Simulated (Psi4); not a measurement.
C$_{2}$H$_{6}$N, charge -1, singlet, at a GFN2-xTB geometry (a state made from the parent by changing its charge) (a gas-phase anion, which may not be bound at this level); MP2/def2-SVPD in Psi4.

Input for Psi4:
```
memory 2 GB

molecule mol {
-1 1
  C     1.151260   -0.028036    0.093486
  N    -0.034819    0.231135   -0.593676
  C    -1.133800   -0.087866    0.204210
  H     1.298683   -1.117983    0.424343
  H     1.286495    0.552328    1.075359
  H     2.018235    0.223098   -0.534618
  H    -1.191461   -1.183183    0.545005
  H    -2.069329    0.116073   -0.336552
  H    -1.203649    0.487129    1.196021
}

set basis def2-svpd
set reference rhf
set freeze_core true
set mp2_type conv
set scf_type pk
set puream true
set d_convergence 1e-8

energy('mp2')
print_variables()
```

It wrote (shortened):

```
   => Loading Basis Set <=

    Name: DEF2-SVPD
    Role: ORBITAL
    Keyword: BASIS

         ---------------------------------------------------------
                                   SCF
               by Justin Turney, Rob Parrish, Andy Simmonett
                          and Daniel G. A. Smith
                              RHF Reference
         ---------------------------------------------------------

  ==> Geometry <==

    Molecular point group: c1
    Full point group: C1

    Geometry (in Angstrom), charge = -1, multiplicity = 1:

       Center              X                  Y                   Z               Mass
    ------------   -----------------  -----------------  -----------------  -----------------
         C            1.154392610259    -0.048830985635     0.146898844551    12.000000000000
         N           -0.031686389741     0.210340014365    -0.540263155449    14.003074004430
         C           -1.130667389741    -0.108660985635     0.257622844551    12.000000000000
         H            1.301815610259    -1.138777985635     0.477755844551     1.007825032230
         H            1.289627610259     0.531533014365     1.128771844551     1.007825032230
         H            2.021367610259     0.202303014365    -0.481205155449     1.007825032230
         H           -1.188328389741    -1.203977985635     0.598417844551     1.007825032230
         H           -2.066196389741     0.095278014365    -0.283139155449     1.007825032230
         H           -1.200516389741     0.466334014365     1.249433844551     1.007825032230

  Running in c1 symmetry.

  Rotational constants: A =      1.30613  B =      0.34141  C =      0.30208 [cm^-1]
  Rotational constants: A =  39156.68679  B =  10235.23626  C =   9056.18402 [MHz]
  Nuclear repulsion =   77.495706557001768

  Charge       = -1
  Multiplicity = 1
  Electrons    = 26
  Nalpha       = 13
  Nbeta        = 13

  ==> Algorithm <==

  SCF Algorithm Type is PK.
  DIIS enabled.
  MOM disabled.
  Fractional occupation disabled.
  Guess Type is SAD.
  Energy threshold   = 1.00e-08
  Density threshold  = 1.00e-08
  Integral threshold = 1.00e-12

  ==> Primary Basis <==

  Basis Set: DEF2-SVPD
    Blend: DEF2-SVPD
    Number of shells: 48
    Number of basis functions: 108
    Number of Cartesian functions: 114
    Spherical Harmonics?: true
    Max angular momentum: 2

  ==> Integral Setup <==

  Using in-core PK algorithm.
   Calculation information:
      Number of atoms:                   9
      Number of AO shells:              48
      Number of primitives:             78
      Number of atomic orbitals:       114
      Number of basis functions:       108

      Integral cutoff                 1.00e-12
      Number of threads:                 1

  Performing in-core PK
  Using 34650882 doubles for integral storage.
  We computed 689897 shell quartets total.
  Whereas there are 692076 unique shell quartets.

  ==> DiskJK: Disk-Based J/K Matrices <==

    J tasked:                  Yes
    K tasked:                  Yes
    wK tasked:                  No
    Schwarz Cutoff:          1E-12

  Minimum eigenvalue in the overlap matrix is 4.4026719413E-04.
  Reciprocal condition number of the overlap matrix is 4.5750188605E-05.
    Using symmetric orthogonalization.

  ==> Pre-Iterations <==

  SCF Guess: Superposition of Atomic Densities via on-the-fly atomic UHF (no occupation information).

   -------------------------
    Irrep   Nso     Nmo
   -------------------------
     A        108     108
   -------------------------
    Total     108     108
   -------------------------

  ==> Iterations <==

                        Total Energy        Delta E     RMS |[F,P]|

   @RHF iter SAD:  -132.80343100517089   -1.32803e+02   0.00000e+00
   @RHF iter   1:  -133.27110546832890   -4.67674e-01   5.44812e-03 DIIS/ADIIS
   @RHF iter   2:  -133.37328272657393   -1.02177e-01   4.33146e-03 DIIS/ADIIS
[...]
  @RHF Final Energy:  -133.48562667032806
    Total Energy =                       -133.4856266703280596
  DIE_IF_NOT_CONVERGED          => (empty)
[...]
  PARENT_SYMMETRY               => (empty)
  PCG_BETA_TYPE                 => (empty)
  PCG_CONVERGENCE               => (empty)
  PCG_MAXITER                   => (empty)
  PCM                           => (empty)
  PE                            => (empty)
  PRINT                         => (empty)
  PRINT_NOONS                   => (empty)
  PROPERTIES                    => (empty)
  PROPERTIES_ORIGIN             => (empty)
  PUREAM                        => TRUE            !
  QC_MODULE                     => (empty)
  RAS1                          => (empty)
  RAS2                          => (empty)
  RAS3                          => (empty)
  RAS4                          => (empty)
  RELATIVISTIC                  => (empty)
  RELAXED                       => (empty)
  REMP_A                        => (empty)
  RESTRICTED_DOCC               => (empty)
  RESTRICTED_UOCC               => (empty)
  RMS_MOGRAD_CONVERGENCE        => (empty)
  R_CONVERGENCE                 => (empty)
  SCF_TYPE                      => PK              !
  SCREENING                     => (empty)
  SCS_TYPE                      => (empty)
  SOCC                          => (empty)
  SOS_TYPE                      => (empty)
  SPIN_SCALE_TYPE               => NONE            !
  SS_SCALE                      => (empty)
  SYMMETRIZE                    => (empty)
  TPDM_ABCD_TYPE                => (empty)
  WFN                           => (empty)
  WFN_TYPE                      => OMP2            !
  WRITER_FILE_LABEL             => (empty)
  ZORA_BASIS_TOLERANCE          => (empty)
  ZORA_NR_DEBUG                 => (empty)
  ZORA_PRUNING_SCHEME           => (empty)
  ZORA_RADIAL_POINTS            => (empty)
  ZORA_SPHERICAL_POINTS         => (empty)

 ==============================================================================
 ==============================================================================
 ==============================================================================

                             MP2
                    Program Written by Ugur Bozkaya,
              Additional Contributions by J. P. Misiewicz

 ==============================================================================
 ==============================================================================
 ==============================================================================

	MO spaces per irreps...

	IRREP   FC    OCC   VIR  FV
	==============================
	   A     3    10    95    0
	==============================

	Cost of iabc is     80 MB
	Cost of abcd is    616 MB
	Switching to the incore algorithm for iabc..
	Switching to the incore algorithm for abcd..

	Computing MP2 energy using SCF MOs (Canonical MP2)...
	==============================================================================
	Nuclear Repulsion Energy (a.u.)    :    77.49570655700177
	SCF Energy (a.u.)                  :  -133.48562667032806
	REF Energy (a.u.)                  :  -133.48562667032806
	Alpha-Alpha Contribution (a.u.)    :    -0.06048885848515
	Alpha-Beta Contribution (a.u.)     :    -0.38776660946831
	Beta-Beta Contribution (a.u.)      :    -0.06048885848515
	Scaled_SS Correlation Energy (a.u.):    -0.04032590565677
	Scaled_OS Correlation Energy (a.u.):    -0.46531993136198
	SCS-MP2 Total Energy (a.u.)        :  -133.99127250734679
	SOS-MP2 Total Energy (a.u.)        :  -133.95094660169005
	SCSN-MP2 Total Energy (a.u.)       :  -133.69854745219575
	SCS-MP2-VDW Total Energy (a.u.)    :  -134.04245678893264
	SOS-PI-MP2 Total Energy (a.u.)     :  -134.02849992358369
	MP2 Correlation Energy (a.u.)      :    -0.50874432643861
	MP2 Total Energy (a.u.)            :  -133.99437099676666
	==============================================================================

  Variable Map:
  ----------------------------------------------------------------------------
[...]
  Array Variable Map:
  ----------------------------------------------------------------------------
[...]
[...]
```
